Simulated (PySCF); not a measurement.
## Radial density of Ra(68+) (radium, charge +68)

UHF, [Ar] 3d2, high-spin 3F determinant. Computed with PySCF 2.14 in an even-tempered Gaussian basis (17 s from 21 bohr⁻², ratio 2.5; 13 p from 28 bohr⁻², ratio 2.5; 7 d from 28 bohr⁻², ratio 2.5; 4 f from 97 bohr⁻², ratio 2.7; 3 g from 150 bohr⁻², ratio 2.7), with scalar relativity by spin-free X2C-1e.

```
r (bohr)  4πr²ρ (e/bohr)  4πr²(ρα − ρβ)
  0.0117           123.4         0.0061
  0.0197           108.9         0.0957
  0.0332           146.6         0.9131
  0.0559           135.3         5.3995
  0.0940           73.02        14.8916
   0.158           74.88        11.5276
   0.266           7.962         1.0266
   0.447         0.02905         0.0048
```

Densities and radii are taken from the X2C orbitals without a picture-change correction, which distorts them close to the nucleus.

Spin-orbit coupling is strong in this species (close to jj coupling), so the high-spin LS determinant is a model state, not a physical level.
